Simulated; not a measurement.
Values are calculated unless marked as measured or tabulated.
All-electron atom: Lr in [Rn] 5f14 7s2 7p1 (the NIST ground configuration). Code: a radial shooting solver on a logarithmic mesh with Libxc functionals. Model: Dirac Kohn-Sham, PBE, spin-unpolarised, spherical densities, point nucleus; open shells fill j = l - 1/2 first.

Normalised radial functions P(r) = r R(r) (large component), r in bohr:

```
   r/bohr * 6s1/2, o 6p1/2, + 6p3/2 (the largest magnitude, 1, reaches the edge; | marks zero, & curves that meet)
   0.0031                             + o *
 0.005132                             |+o *
 0.008496                             | & o
  0.01406                            *|  + o
  0.02328                        *    |    &
  0.03853                        *    |o  +
  0.06379                       o   + |   *
   0.1047                       +o    |      *
   0.1734                    *        |   +    o
    0.287                           * |o    +
   0.4751              o  +           |               *
   0.7865          *                  |  +          o
    1.302  *                          |                        + o
    2.155                      *      |         o    +
    3.567                             *o +
    5.905                             &
    9.775                             &
    16.18                             &
```

6s1/2: eigenvalue -72.405 eV, 5 radial nodes at r = 0.0123, 0.0523, 0.135, 0.295, 0.626 bohr, <r> = 1.17 bohr, 90 % of the charge inside 1.67 bohr. 6p1/2: eigenvalue -46.125 eV, 4 radial nodes at r = 0.0426, 0.128, 0.294, 0.648 bohr, <r> = 1.30 bohr, 90 % of the charge inside 1.88 bohr. 6p3/2: eigenvalue -27.621 eV, 4 radial nodes at r = 0.0541, 0.151, 0.340, 0.750 bohr, <r> = 1.59 bohr, 90 % of the charge inside 2.31 bohr.

The calculation behind this took 0.27 s of wall time on one thread (processor not recorded).
